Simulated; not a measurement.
Species: Xe III. Configuration: [Kr] 4d10 5s1.5 5p4 4f0.5 (fractional occupations, a model configuration).

Method: scalar-relativistic Kohn-Sham, exchange-only r2SCAN, spin-unpolarised, spherical densities, finite nucleus; meta-GGA in the generalised Kohn-Sham scheme; Fermi nuclear charge, rms radius 4.7859 fm; computed with a radial shooting solver on a logarithmic mesh with Libxc functionals.

Energy parts (Ry):
| part | energy |
|---|---|
| total | -14886.50845 |
| kinetic | 15660.05219 |
| electron-nucleus | -35950.88683 |
| Hartree | 5771.25879 |
| exchange | -366.93260 |

Orbitals (lengths in bohr, moments of r in powers of bohr; r(max) is where P^2 peaks; r(90%) holds 90 % of the orbital's charge):
orbital  occ.  eigenvalue (Ry)      <r^4>   r(max)  r(90%)
1s          2        -2532.462  2.439e-06  0.01716  0.0480
2s          2        -396.8946  0.0004124  0.09691   0.177
2p          6        -356.0631  0.0002993  0.07782   0.163
3s          2        -83.04816    0.01735   0.2785   0.449
3p          6        -69.76428    0.01825   0.2726   0.456
3d         10        -50.09277    0.01585   0.2263   0.440
4s          2        -16.56627     0.4939   0.6619    1.03
4p          6        -12.32618     0.6694   0.6937    1.11
4d         10         -6.11037      1.337   0.7478    1.32
4f        0.5         -0.39553       1062    1.643    7.24
5s        1.5         -2.98668      19.34    1.608    2.59
5p          4         -2.02113      35.75    1.828    3.02
5d          0         -0.82870      216.8    2.517    4.77
5f          0         -0.25281      12700    9.133    13.3
6s          0         -0.79495      703.6    4.109    6.36
6p          0         -0.60585       1457    4.934    7.62

The highest occupied level is 4f at -5.381 eV. The configuration is held as typed, so some empty levels lie below it. The density falls to 0.001 e/bohr^3 at r = 4.00 bohr.

Timing: the run behind this took 0.18 s on one thread (processor not recorded).
